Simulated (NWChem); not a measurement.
```tsv
	SMILES	formula	geometry optimised at
A	[NH2][Ge][Cl]	GeNH2Cl, singlet	PBE-D3(BJ)/def2-SVP
B	[AlH]	AlH, singlet	PBE0/def2-SVP
C	[NH2][GeH2][SiH3]	GeSiNH7	PBE0/def2-SVP
D	F[SiH3]	SiH3F	PBE-D3(BJ)/def2-SVP
```

Question: Rank by static isotropic polarisability, lowest first, as NWChem gives it at PBE/aug-cc-pVDZ. Flexible species stand in one conformer each, which need not be the lowest.

Answer: D (30.8 bohr³), B (48.3 bohr³), A (60.0 bohr³), C (77.8 bohr³)
